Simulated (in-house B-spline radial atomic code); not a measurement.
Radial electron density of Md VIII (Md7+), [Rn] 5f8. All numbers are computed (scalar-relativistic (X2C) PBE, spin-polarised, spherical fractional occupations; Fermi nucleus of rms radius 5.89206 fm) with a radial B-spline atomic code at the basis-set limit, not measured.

One-electron X2C: radii and densities carry no picture-change correction, so inner-shell <1/r> comes out high (for 1s by about 2 % at Z = 33, 5 % at 54, 10 % at 75, 30 % at 118) and <r> low.

Columns: r (bohr), 4πr²n(r) (electrons per bohr), bar.

```
0.000198    11.69 ###
0.000245       15 ###
0.000304    19.12 ####
0.000377    24.13 #####
0.000468    30.28 #######
 0.00058    37.65 ########
0.000719    46.49 ##########
0.000891    56.93 ############
  0.0011    68.84 ###############
 0.00137    82.97 ##################
  0.0017    98.34 #####################
  0.0021    114.3 #########################
 0.00261    130.9 ############################
 0.00323    145.8 ###############################
 0.00401      158 ##################################
 0.00497    165.2 ####################################
 0.00616    165.9 ####################################
 0.00764    159.6 ##################################
 0.00947      148 ################################
  0.0117      136 #############################
  0.0146    130.1 ############################
   0.018    137.3 ##############################
  0.0224    159.7 ##################################
  0.0277    187.4 ########################################
  0.0344    204.5 ############################################
  0.0426      197 ##########################################
  0.0528    172.6 #####################################
  0.0655      160 ##################################
  0.0812    177.5 ######################################
   0.101    199.6 ###########################################
   0.125      183 #######################################
   0.155    140.8 ##############################
   0.192    129.8 ############################
   0.238    148.5 ################################
   0.295    135.3 #############################
   0.365    87.25 ###################
   0.453    57.07 ############
   0.562    53.35 ###########
   0.696    45.95 ##########
   0.863    31.65 #######
    1.07    20.95 #####
    1.33    13.08 ###
    1.64    6.314 #
    2.04    1.863 
    2.53   0.3149 
    3.13  0.02698 
    3.88 0.0009391 
    4.82 1.079e-05
```

On this grid the curve has 4 maxima, near 0.00616, 0.0344, 0.101, 0.238 bohr.

The 6p up radial function P(r) = rR(r), positive near the nucleus:

```tsv
r (bohr)	P
0.000304	0.00134
0.000468	0.002317
0.000719	0.004016
0.0011	0.007007
0.0017	0.01253
0.00261	0.02237
0.00401	0.03982
0.00616	0.06941
0.00947	0.1154
0.0146	0.1751
0.0224	0.2203
0.0344	0.1835
0.0528	-0.008922
0.0812	-0.2616
0.125	-0.1767
0.192	0.308
0.295	0.2204
0.453	-0.5216
0.696	-0.1423
1.07	0.9268
1.64	0.829
2.53	0.2036
3.88	0.01116
```

Timing: the run behind this needed 0.37 s on one thread (processor not recorded).
